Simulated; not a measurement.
Reaction (ligand exchange at the Si–N bond): `O/C(F)=N/[SiH3]` + `[OH][Mg][N]([SiH3])[SiH3]` → `[SiH3][O][Mg][N]([SiH3])[SiH3]` + `N=C(O)F`

Computed with an electronic-structure code on PBE0-D4/def2-TZVP structures; ΔE is electronic, products minus reactants. CCSD(T)/CBS is the MP2 limit (def2-TZVPP, def2-QZVPP) plus CCSD(T) − MP2 in def2-TZVPP, frozen cores. DFT in def2-TZVPP. For Mg outer-core shells are correlated without core-valence functions, which leaves a few kJ/mol of doubt a bond. Each species was taken in one conformer, which may not be the lowest.

`O/C(F)=N/[SiH3]`:

```xyz
9

O    -0.687    2.348   -0.251
C    -0.289    1.098   -0.436
F    -0.108    0.929   -1.742
N    -0.116    0.239    0.441
Si    0.394   -1.407    0.323
H    -0.814    2.457    0.700
H    -0.676   -2.257    0.901
H     1.627   -1.559    1.135
H     0.669   -1.847   -1.071
```

`[OH][Mg][N]([SiH3])[SiH3]`:

```xyz
12

O    -2.226    0.158    2.631
Mg   -1.094    0.054    1.295
N     0.142    0.003   -0.170
Si    1.808    0.000    0.216
Si   -0.515   -0.038   -1.749
H    -2.817   -0.028    3.347
H     2.527   -1.219   -0.254
H     2.546    1.182   -0.317
H     1.917    0.039    1.711
H    -2.008   -0.026   -1.610
H    -0.147   -1.263   -2.516
H    -0.134    1.138   -2.584
```

`[SiH3][O][Mg][N]([SiH3])[SiH3]`:

Cartesian coordinates in Å:
```
Si 3.325 -1.018 -1.774
O 1.952 -0.591 -1.043
Mg 0.432 -0.127 -0.232
N -1.197 0.367 0.637
Si -2.601 0.443 -0.337
Si -1.105 0.691 2.315
H 4.062 0.176 -2.281
H 4.231 -1.746 -0.838
H 3.062 -1.915 -2.937
H -3.219 1.799 -0.389
H -3.665 -0.518 0.074
H -2.183 0.083 -1.732
H -1.490 2.086 2.675
H 0.328 0.500 2.716
H -1.931 -0.230 3.146
```

`N=C(O)F`:

Cartesian coordinates in Å:
```
N -0.718 0.626 0.481
C 0.236 0.027 -0.059
O 0.189 -1.195 -0.563
F 1.461 0.504 -0.225
H -0.456 1.553 0.795
H -0.712 -1.515 -0.429
```

```json
{"species": "`O/C(F)=N/[SiH3]`", "r2SCAN0 energy (Eh)": "-559.76799"}
{"species": "`[OH][Mg][N]([SiH3])[SiH3]`", "r2SCAN0 energy (Eh)": "-913.25713"}
{"species": "`[SiH3][O][Mg][N]([SiH3])[SiH3]`", "r2SCAN0 energy (Eh)": "-1203.97557"}
{"species": "`N=C(O)F`", "r2SCAN0 energy (Eh)": "-269.07647"}
```

Work out ΔE.

ΔE = (-1203.97557) + (-269.07647) − (-559.76799) − (-913.25713) = -0.02692 Eh = -70.7 kJ/mol. CCSD(T)/CBS gives -75.7 kJ/mol.

Largest T1 diagnostic among the species: 0.013.

From PBE to PBE0 (25 % exact exchange), in def2-TZVPP and without D4, ΔE moves by −3.8 kJ/mol. In def2-TZVPP, CCSD(T) changes the Hartree–Fock value by +7.9 kJ/mol (the triples alone add +1.6 kJ/mol) and MP2 changes it by +12.0 kJ/mol.

Wall-clock times of runs on species here (6 to 15 atoms): PBE0-D4/def2-TZVPP single point (4 runs), 1.2 to 3.1 s each on 2 to 4 threads, plus one NVIDIA H100 GPU for one of the runs; MP2/def2-QZVPP single point (4 runs), 4.7 to 22 s each on 2 to 4 threads, plus one NVIDIA H100 GPU for one of the runs; CCSD(T)/def2-TZVPP single point (4 runs), 9 s to 2.1 min each on 2 to 4 threads, plus one NVIDIA H100 GPU for one of the runs; PBE0-D4/def2-TZVP vibrational analysis (4 runs), 36 s to 2.2 min each on 2 to 4 threads, plus one NVIDIA H100 GPU for one of the runs. They ran on various AMD EPYC, Arm Neoverse and Intel Xeon processors (where recorded). Some hosts and some GPUs were shared with other jobs. The program was a development build.
